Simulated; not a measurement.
Relaxations of different proposals for one formula. CuCl2, drawn as [Cl][Cu][Cl]. Multiplicity 2 throughout.

Atoms are numbered as in this geometry, which each start damages in one way:

```xyz
3

Cu     0.0000     0.0000     0.0001
Cl     1.4551     0.3576    -1.3768
Cl    -1.4551    -0.3576     1.3767
```
Charge 0, spin multiplicity 2.

Calculation: PBE0/def2-TZVP, unrestricted.

```
                                start               first stationary point  final structure  point group  ΔE (kcal/mol)
-  ----------------------------------  -----------------------------------  ---------------  -----------  -------------
A      all coordinates scaled by 0.88                              minimum       same bonds          D∞h            0.0
B     bond Cu1-Cl3 stretched by 0.9 A                              minimum       same bonds          D∞h            0.0
C  positions of Cu1 and Cl2 exchanged  saddle of order 2 (C∞v; mode on Cl)       same bonds          D∞h            0.0
D     bond Cu1-Cl2 stretched by 0.9 A                              minimum       same bonds          D∞h            0.0
```

A symmetric start tends to keep its symmetry and may stop on a saddle point; such points were followed down their imaginary modes. ΔE is the electronic energy of the final structure above the lowest one found. Bonds are judged by distance (1.2 times the sum of covalent radii, 1.32 for bridging hydrogen, 1.5 where pieces are held stiffly; atoms across a flat four-ring of two O, N, S or halogen bridges, and doubly bridged s-block atoms, are not joined). An optimiser finds the nearest stationary point, so a lower structure may exist.
This linear structure has bending modes that are not degenerate, as happens for one component of a Π or Δ state; one real determinant describes such a state only in part. The multiplicity was held at 2; other spin states were not compared, and one may lie lower.
